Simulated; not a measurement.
A set of 12 reactions (ligand exchange), with CCSD(T)/CBS values in kJ/mol:

```
                                                                   reaction      ΔE
          `O[SiH](O)/C=[CH]\[GeH3]` + H₂Se → `[GeH3][SeH]` + `C=C[SiH](O)O`   -75.0
                           `FC[NH][AlH2]` + `CNC` → `C[N](C)[AlH2]` + `NCF`    -4.7
                                    `F[SiH2]F` + `C=N` → `C=N[SiH2]F` + H–F    97.8
`F[SiH2][CH2][GeH3]` + `CN[SiH2]Cl` → `CN([SiH2]F)[SiH2]Cl` + `[CH3][GeH3]`   -62.2
     `[AlH2][N]([SiH3])[SiH3]` + `CNC` → `CN(C)[SiH3]` + `[AlH2][NH][SiH3]`    10.1
                                `B[SiH2]CF` + `CNC` → `BN(C)C` + `FC[SiH3]`  -187.3
         `[O]=[Ta]([OH])([OH])[Cl]` + H–F → `[O]=[Ta]([OH])([F])[Cl]` + H₂O   -37.9
                      `CC[SiH]([SiH3])Cl` + H–F → `F[SiH]([SiH3])Cl` + `CC`  -131.5
             `[SiH3][SbH][SiH3]` + `N=CS` → `[SiH3]/N=C\S` + `[SiH3][SbH2]`     6.3
                                    `CB(F)[SeH]` + NH₃ → `NB(F)[SeH]` + CH₄  -102.8
                      `FC([SiH3])Cl` + `CCB(O)S` → `CCB(S)O[SiH3]` + `FCCl`  -107.6
                 `C[SiH](O)O[SiH2]O` + H₂Te → `O[SiH2][TeH]` + `C[SiH](O)O`    66.3
```

Program: an electronic-structure code. Geometries: PBE0-D4/def2-TZVP. ΔE: electronic, gas phase. CCSD(T)/CBS is the MP2 limit (def2-TZVPP, def2-QZVPP) plus CCSD(T) − MP2 in def2-TZVPP, frozen cores. This one scheme is used for every species. Double bonds are as drawn, so ΔE can hold a change between cis and trans. DFT in def2-TZVPP. B3LYP here is the variant with VWN-RPA as its local correlation; programs differ in this. def2 core potentials past Kr. For Ge, Sb, Se, Ta, Te outer-core shells are correlated without core-valence functions, which leaves a few kJ/mol of doubt a bond. Scalar relativity is left out up to krypton. Each species was taken in one conformer, which may not be the lowest.

Give the mean, mean absolute and largest difference (level minus CCSD(T)/CBS, kJ/mol) for: PBE0-D4, B3LYP-D4, B2PLYP, r2SCAN, HF/def2-TZVPP, MP2/def2-TZVPP, SCS-MP2/def2-TZVPP, CCSD/def2-TZVPP, CCSD(T)/def2-TZVPP, HF/def2-QZVPP, MP2/def2-QZVPP, SCS-MP2/def2-QZVPP, MP2/CBS(def2), CCSD/CBS(def2). (An estimate is asked.)

The program gave:
```
             level  mean  mean absolute  largest
           PBE0-D4  -0.2            4.4     -9.5
          B3LYP-D4  -3.0            3.9     -9.1
            B2PLYP  -3.5            4.9    -14.8
            r2SCAN  -2.4            4.2    -11.0
     HF/def2-TZVPP  -4.6           13.4    -33.1
    MP2/def2-TZVPP  -1.9            2.8     -9.3
SCS-MP2/def2-TZVPP  -2.1            4.0      7.2
   CCSD/def2-TZVPP  -0.1            3.2     10.3
CCSD(T)/def2-TZVPP   0.1            2.1      7.7
     HF/def2-QZVPP  -4.9           14.3    -35.2
    MP2/def2-QZVPP  -2.0            2.7     -8.6
SCS-MP2/def2-QZVPP  -2.2            3.4     -7.0
     MP2/CBS(def2)  -1.9            3.1     -7.9
    CCSD/CBS(def2)  -0.2            2.0     -4.4
```

The largest T1 diagnostic in the set is 0.020, for `[O]=[Ta]([OH])([OH])[Cl]` (customary mark 0.02).

CCSD(T)/CBS is a level of theory with its own doubt, and the functionals carry their triple-zeta basis error, so these figures describe this set and don't rank the functionals.

Wall-clock times of runs on species here (2 to 15 atoms): PBE0-D4/def2-TZVPP single point (44 runs), 0.15 to 7 s each on 2 to 4 threads, plus one NVIDIA H100 GPU for 5 of the runs; B3LYP-D4/def2-TZVPP single point (44 runs), 0.25 to 9.5 s each on 2 to 4 threads, plus one NVIDIA H100 GPU for 5 of the runs; CCSD(T)/def2-QZVPP single point (13 runs), 0.75 s to 4.8 min each on 2 to 4 threads, plus one NVIDIA H100 GPU for 3 of the runs; PBE0-D4/def2-TZVP relaxation (43 runs), 0.76 s to 2.9 min each on 2 to 4 threads, plus one NVIDIA H100 GPU for 5 of the runs; CCSD(T)/def2-TZVPP single point (44 runs), 0.25 s to 3.8 min each on 2 to 4 threads, plus one NVIDIA H100 GPU for 6 of the runs; PBE0-D4/def2-TZVP vibrational analysis (38 runs), 0.8 s to 5.2 min each on 2 to 4 threads. They ran on various AMD EPYC, Arm Neoverse and Intel Xeon processors (where recorded). Some hosts and some GPUs were shared, and the program was a development build.
